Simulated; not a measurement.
Exchange energies: the exact (Fock) value of the Kohn-Sham orbitals and density-functional approximations, in hartree. Species: Rb+ [Kr]; Sn4+ [Kr] 4d10. Calculated with a radial shooting solver on a logarithmic mesh with Libxc functionals: non-relativistic Kohn-Sham, exchange-only B88, spin-polarised, spherical densities, point nucleus. Every spin shell is full or empty, so the densities are truly spherical. Functionals are evaluated on that one density, not self-consistently.

| functional | Rb+ | Sn4+ |
|---|---|---|
| exact | -97.6898 | -157.760 |
| LDA | -92.337 | -150.00 |
| B88 | -97.744 | -157.73 |
| PBE | -97.278 | -157.01 |
| PBEsol | -95.240 | -154.11 |
| revPBE | -97.454 | -157.24 |
| RPBE | -97.520 | -157.33 |
| PW91 | -97.702 | -157.66 |
| SOGGA | -95.224 | -154.08 |
| B86b | -97.739 | -157.67 |
| EV93 | -97.632 | -157.27 |
| r2SCAN | -97.670 | -157.57 |
| MS2 | -97.257 | -156.78 |
| TASK | -95.351 | -154.26 |
| MVS | -97.739 | -157.86 |

Time and hardware: two timed runs behind this took 0.15 s of wall time each, on one thread (processor not recorded).
